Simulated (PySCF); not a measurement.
Members of one series of related molecules.

All values: CAM-B3LYP/def2-SVPD (PySCF) at GFN2-xTB geometries, gas phase, one conformer each. Core orbitals are frozen in the response; Δα² is half the sum of the squared differences of the principal polarisabilities.

**Question.** Rank by polarisability anisotropy Δα, highest first.
A. `[CH3:1][C:2](=[S:3])[SiH2:4][SiH3:5]` with C1–C2–Si4–Si5 -94°
B. `[N:1]#[C:2][CH2:3][SiH2:4][SiH3:5]` with C2–C3–Si4–Si5 58°
C. `[CH3:1][CH2:2][CH2:3][SiH2:4][SiH3:5]` with C1–C2–C3–Si4 178°, C2–C3–Si4–Si5 58°
D. `[NH2:1][C:2](=[O:3])[SiH2:4][SiH3:5]` with H–N1–C2–O3 180° and 0°, N1–C2–Si4–Si5 177°
E. `[CH3:1][O:2][SiH2:3][SiH3:4]` with C1–O2–Si3–Si4 180°
F. `[SiH3:1][SiH2:2][c:3]1[cH:4][cH:5][n:6][cH:7][cH:8]1` with Si1–Si2–C3–C4 89°

**Answer.** F (6.72 Å³), D (4.43 Å³), A (4.14 Å³), C (3.57 Å³), E (3.06 Å³), B (2.76 Å³).

**Question.** Rank by HOMO energy, lowest first.
A. `[SiH3][SiH2]Cl`
B. `[SiH3][SiH2]C(C)=S`
C. `n1ccc([SiH2][SiH3])cc1`
D. `N#CC[SiH2][SiH3]`
E. `CCC[SiH2][SiH3]`
F. `NC(=O)[SiH2][SiH3]`

**Answer.** D (-10.06 eV), A (-9.71 eV), E (-9.48 eV), C (-8.80 eV), F (-8.55 eV), B (-7.63 eV).

All values together:

```tsv
SMILES	formula	μ (D)	HOMO (eV)	LUMO (eV)	α (Å³)	Δα (Å³)	electrons	α per electron (Å³)
CC(=S)[SiH2][SiH3]	C2H8SSi2	2.34	-7.63	-1.34	15.32	4.14	64	0.239
[SiH3][SiH2]Cl	ClH5Si2	1.44	-9.71	0.41	10.41	2.93	50	0.208
C[SiH2][SiH3]	CH8Si2	0.65	-9.64	0.92	10.55	2.74	42	0.251
CO[SiH2][SiH3]	CH8OSi2	1.24	-9.59	0.71	10.87	3.06	50	0.217
NC(=O)[SiH2][SiH3]	CH7NOSi2	3.35	-8.55	0.66	12.07	4.43	56	0.215
[SiH3][SiH2]c1ccncc1	C5H9NSi2	2.00	-8.80	-0.14	17.58	6.72	74	0.238
N#CC[SiH2][SiH3]	C2H7NSi2	3.89	-10.06	0.43	12.26	2.76	54	0.227
O=C[SiH2][SiH3]	CH6OSi2	2.22	-8.51	-0.38	10.74	3.22	48	0.224
[SiH3][SiH2]S	H6SSi2	1.51	-8.52	0.41	11.79	3.72	50	0.236
[SiH3][SiH2]c1ccccn1	C5H9NSi2	2.40	-8.65	-0.05	17.71	7.64	74	0.239
CCC[SiH2][SiH3]	C3H12Si2	0.76	-9.48	0.96	14.07	3.57	58	0.243
```

Conformers: `[CH3:1][C:2](=[S:3])[SiH2:4][SiH3:5]` with C1–C2–Si4–Si5 -94°; `[CH3:1][O:2][SiH2:3][SiH3:4]` with C1–O2–Si3–Si4 180°; `[NH2:1][C:2](=[O:3])[SiH2:4][SiH3:5]` with H–N1–C2–O3 180° and 0°, N1–C2–Si4–Si5 177°; `[SiH3:1][SiH2:2][c:3]1[cH:4][cH:5][n:6][cH:7][cH:8]1` with Si1–Si2–C3–C4 89°; `[N:1]#[C:2][CH2:3][SiH2:4][SiH3:5]` with C2–C3–Si4–Si5 58°; `[O:1]=[CH:2][SiH2:3][SiH3:4]` with O1–C2–Si3–Si4 -9°; `[SiH3:1][SiH2:2][SH:3]` with Si1–Si2–S3–H -54°; `[SiH3:1][SiH2:2][c:3]1[cH:4][cH:5][cH:6][cH:7][n:8]1` with Si1–Si2–C3–C4 113°; `[CH3:1][CH2:2][CH2:3][SiH2:4][SiH3:5]` with C1–C2–C3–Si4 178°, C2–C3–Si4–Si5 58°.

**Question.** How closely does the mean polarisability follow the number of electrons in this set?

**Answer.** The correlation coefficient is 0.97; α per electron runs from 0.208 to 0.251 Å³.

Time and hardware: 11 timed runs behind this (TDDFT CAM-B3LYP/def2-SVPD; inputs of 8 to 17 atoms) took 6.5 to 96 s of wall time each (median 20 s), on one thread (processor not recorded).
